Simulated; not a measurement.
`F[SiH]([SiH3])O[SiH3]` + CH₃OH → `CO[SiH](F)[SiH3]` + `O[SiH3]` at 400 K and 1 bar (ligand exchange at the Si–O bond).

Calculated with an electronic-structure code (gas phase, PBE0-D4/def2-TZVP geometries, no zero-point term in ΔE). CBS: MP2 limit from def2 TZ/QZ plus the TZ coupled-cluster correction, frozen cores. This one scheme is used for every species. Each species was taken in one conformer, which may not be the lowest.

```
                species  CCSD(T)/CBS energy (Eh)  H − E (kJ/mol)  S (J/(mol·K))
`F[SiH]([SiH3])O[SiH3]`              -1046.55730           217.5          455.1
                  CH₃OH               -115.61712           151.2          252.6
     `CO[SiH](F)[SiH3]`               -795.47815           246.8          421.7
              `O[SiH3]`               -366.69042           120.0          276.4
```

H − E and S are ideal-gas, rigid-rotor, harmonic terms from PBE0-D4/def2-TZVP, for one conformer and one mirror image of each species. 1 Eh = 2625.50 kJ/mol, R = 8.31446 J/(mol·K).

Problem. By hand: ΔE, ΔH, ΔS and ΔG.

Solution. ΔE = (-795.47815) + (-366.69042) − (-1046.55730) − (-115.61712) = 0.00585 Eh = 15.4 kJ/mol. Δ(H − E) = 246.8 + 120.0 − 217.5 − 151.2 = -1.9, so ΔH = 13.5 kJ/mol. ΔS = 421.7 + 276.4 − 455.1 − 252.6 = -9.6 J/(mol·K). ΔG = 13.5 − 400 × (-9.6)/1000 = 17.3 kJ/mol.

Problem. By hand: the equilibrium constant, and the temperature at which ΔG would vanish if ΔH and ΔS stayed fixed.

Solution. log₁₀ K = −ΔG/(RT ln 10) = -2.3. ΔH and −TΔS have one sign here, so there is no such temperature.

The number of gas molecules stays the same, so ΔS is small and ΔH decides. A doubt of 5 kJ/mol in ΔE shifts log₁₀ K by 0.7 here. Other conformers and mirror images would add mixing entropy, several J/(mol·K) or more a flexible species. Modes under 60 cm⁻¹, often nearly free rotors, make the harmonic entropy too high. These are equilibria of isolated gas molecules and say nothing of rates. Largest T1 diagnostic: 0.013 (customary marks: 0.02 for closed shells, 0.045 for open ones).

ΔS is within the doubt of such terms, so its sign, and with it that verdict, could turn.

Wall-clock times of runs on species here (6 to 12 atoms): PBE0-D4/def2-TZVP relaxation (4 runs), 6 to 78 s each; PBE0-D4/def2-TZVP vibrational analysis (4 runs), 22 s to 3.5 min each. They ran on 2 to 4 threads of Arm Neoverse V1 (where recorded). Some hosts were shared, and the program was a development build.
